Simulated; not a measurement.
W14+, configuration [Ar] 3d10 4s2 4p5 4d10 4f13 5s2 (not the ground configuration). All-electron calculation, scalar-relativistic Kohn-Sham, BLYP, spin-polarised, spherical densities, finite nucleus; open shells are filled with parallel spins first (spin-orbit coupling, left out, can overturn this in heavy ions); Fermi nuclear charge, rms radius 5.3658 fm. Program: a radial shooting solver on a logarithmic mesh with Libxc functionals.

Radial electron density D(r) = 4 pi r^2 rho(r):

r (bohr),D(r) (e/bohr),spin D(r)
0.001511,14.30,0.0000898
0.001967,20.84,0.000209
0.002562,29.73,0.000491
0.003336,41.31,0.00116
0.004378,55.88,0.00280
0.005701,71.58,0.00650
0.007423,86.58,0.0148
0.009666,97.54,0.0325
0.01269,101.2,0.0698
0.01652,96.84,0.136
0.02151,90.22,0.242
0.02801,91.78,0.374
0.03677,108.8,0.471
0.04788,130.4,0.411
0.06234,134.3,0.168
0.08118,115.6,0.0113
0.1066,104.8,0.407
0.1387,119.3,1.11
0.1807,117.6,1.13
0.2352,81.56,0.963
0.3063,63.97,2.60
0.4021,73.60,4.79
0.5236,61.29,4.15
0.6817,32.23,1.95
0.8877,12.72,0.553
1.165,3.685,0.0902
1.517,0.5999,0.00677
1.976,0.03664,0.0000550
2.572,0.0005509,-0.00000385

D(r) has 4 maxima, at r = 0.0124, 0.0566, 0.158, 0.415 bohr, and minima at 0.0239, 0.102, 0.299 bohr, inside which lie 1.90, 11.09, 30.10 electrons.

Cost: the run behind this took 0.22 s (wall time) on one thread (processor not recorded).
